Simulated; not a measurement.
Ionisation ladder of francium, from Fr66+ to Fr86+. Each ion is in the ground configuration listed by NIST, and IE = E(next ion) - E(this ion), with E = 0 for the bare nucleus. Calculated with a radial shooting solver on a logarithmic mesh with Libxc functionals: Dirac Kohn-Sham, exchange-only PBE, spin-unpolarised, spherical densities, finite nucleus; open shells fill j = l - 1/2 first; Fermi nuclear charge, rms radius 5.6951 fm.

| species | configuration | IE, Delta-SCF (eV) | <r> HOMO (bohr) | IE, NIST (eV) | kind | error (eV) |
|---|---|---|---|---|---|---|
| Fr66+ | [Ar] 3d3 | 7679.6 | 0.135 | 7670 | theory | +9.6 |
| Fr67+ | [Ar] 3d2 | 7853.6 | 0.134 | 7850 | theory | +3.6 |
| Fr68+ | [Ar] 3d1 | 8028.9 | 0.133 | 8020 | theory | +8.9 |
| Fr69+ | [Ar] | 8509.3 | 0.155 | 8500 | theory | +9.3 |
| Fr70+ | [Ne] 3s2 3p5 | 8659.8 | 0.154 | 8640 | theory | +19.8 |
| Fr71+ | [Ne] 3s2 3p4 | 8810.6 | 0.154 | 8800 | theory | +10.6 |
| Fr72+ | [Ne] 3s2 3p3 | 8961.6 | 0.153 | 8950 | theory | +11.6 |
| Fr73+ | [Ne] 3s2 3p2 | 9928.1 | 0.139 | 9890 | theory | +38.1 |
| Fr74+ | [Ne] 3s2 3p1 | 10094.9 | 0.138 | 10070 | theory | +24.9 |
| Fr75+ | [Ne] 3s2 | 10458.2 | 0.147 | 10420 | theory | +38.2 |
| Fr76+ | [Ne] 3s1 | 10611.5 | 0.147 | 10590 | theory | +21.5 |
| Fr77+ | [Ne] | 22381 | 0.0585 | 22330 | theory | +51.2 |
| Fr78+ | [He] 2s2 2p5 | 22784 | 0.0582 | 22730 | theory | +54.5 |
| Fr79+ | [He] 2s2 2p4 | 23189 | 0.0579 | 23170 | theory | +19.1 |
| Fr80+ | [He] 2s2 2p3 | 23595 | 0.0576 | 23570 | theory | +24.7 |
| Fr81+ | [He] 2s2 2p2 | 27181 | 0.0484 | 27060 | theory | +121.3 |
| Fr82+ | [He] 2s2 2p1 | 27665 | 0.0481 | 27590 | theory | +75.3 |
| Fr83+ | [He] 2s2 | 28368 | 0.0592 | 28260 | theory | +107.8 |
| Fr84+ | [He] 2s1 | 28738 | 0.0590 | 28683.4 | theory | +54.9 |
| Fr85+ | [He] | 114451 | 0.0147 | 113821.9 | theory | +629.2 |
| Fr86+ | 1s1 | 115928 | 0.0147 | 115858 | theory | +70.9 |

Reference values: NIST Atomic Spectra Database (exp. = measured, semi-emp. = semi-empirical, theory = theoretical value adopted there). Errors are taken from the NIST values before rounding. The ionisation energy per charge of the ion left behind rises most, in proportion, at Fr85+ ([He]), from 338.10 to 1330.8 eV. Spin polarisation and multiplet splitting are left out, so open shells lie too high by an amount that depends on their filling.

Beside tabulated values, note that spin-unpolarised runs miss the spin-polarisation part of the exchange energy of open shells.

Cost: 21 timed runs behind this needed 0.01 to 0.08 s of wall time each (median 0.05 s), on one thread (processor not recorded).
